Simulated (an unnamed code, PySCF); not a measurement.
Stretching the B1–F4 bond in BFH4O (SMILES BF.O) (multiplicity 1 held, fragments rigid). Energies count from the point at 1.376 Å.
Geometry at that point (charge 0, multiplicity 1):
```xyz
7

B     -0.697     0.242     0.153
H     -0.933     0.391     1.321
H     -1.550    -0.179    -0.580
F      0.157     1.168    -0.401
O      0.346    -1.196     0.246
H      1.124    -0.971     0.776
H      0.663    -1.398    -0.646
```

Restricted levels (R-, RO-) in cc, def2 and unpolarised 6-31G sets keep to the state of the molecule at rest. Unrestricted levels (U-) break spin symmetry where that is lower. Left out are points that failed, MP2 points that dive below the minimum, coupled-cluster points behind a jump of the amplitudes or a sharp parting from full CI or MRCI, small-basis points behind a change of solution, and semi-empirical points at long bonds. Levels need not reach the same state.

Frozen-core correlation. Rows in 6-31G* carry no dispersion term and start afresh at each structure (6-31G* with six Cartesian d functions).

Run with the unnamed code (Gaussian basis) for Hartree–Fock, density functionals and correlated methods; PySCF for 6-31G* rows.

Energies in kcal/mol.

| R (Å) | R-HF/6-31G* | R-HF/cc-pVTZ | R-B3LYP/6-31G* | R-SCS-MP2/cc-pVTZ | U-CCSD/cc-pVTZ | U-CCSD(T)/cc-pVTZ |
|---|---|---|---|---|---|---|
| 1.101 | 53.3 | 49.8 | 55.5 | 54.9 | 53.7 | (withheld) |
| 1.239 | 8.6 | 7.4 | 10.0 | 9.8 | 9.2 | 9.6 |
| 1.376 | 0.0 | 0.0 | 0.0 | 0.0 | 0.0 | 0.0 |
| 1.514 | 7.7 | 8.2 | 6.1 | 6.0 | 6.7 | (withheld) |
| 1.652 | 22.5 | 22.8 | 19.0 | 18.8 | 20.0 | 19.3 |
| 1.858 | 48.5 | 47.8 | 42.3 | 41.9 | 43.8 | 42.6 |
| 2.065 | 73.8 | 71.5 | 65.1 | 64.7 | 67.0 | 65.3 |
| 2.409 | 110.0 | 104.3 | 97.4 | 97.7 | 99.9 | 97.3 |
| 2.753 | 138.7 | 129.3 | 122.4 | 124.0 | 126.4 | 125.4 |
| 3.166 | 165.8 | 151.8 | 144.5 | 148.6 | 147.4 | (withheld) |
| 3.716 | 192.0 | 173.6 | 163.8 | 173.2 | 158.4 | 160.7 |
| 4.405 | 211.7 | 192.5 | left out | 195.1 | 160.8 | 163.3 |

Task: Complete the blanks.

Result: 
- 1.514, U-CCSD(T)/cc-pVTZ: 6.3
- 1.101, U-CCSD(T)/cc-pVTZ: 54.3
- 3.166, U-CCSD(T)/cc-pVTZ: 147.7

Doubts at one or more of the structures used: a restricted determinant that unrestricted orbitals would lower (R-HF/6-31G*, R-HF/cc-pVTZ, R-B3LYP/6-31G*, R-SCS-MP2/cc-pVTZ); a spin-contaminated determinant (U-CCSD/cc-pVTZ, U-CCSD(T)/cc-pVTZ); T1 above 0.05 (U-CCSD/cc-pVTZ, U-CCSD(T)/cc-pVTZ); the program's own flag: other amplitudes (U-CCSD/cc-pVTZ, U-CCSD(T)/cc-pVTZ).

The unnamed code is a first-principles code.
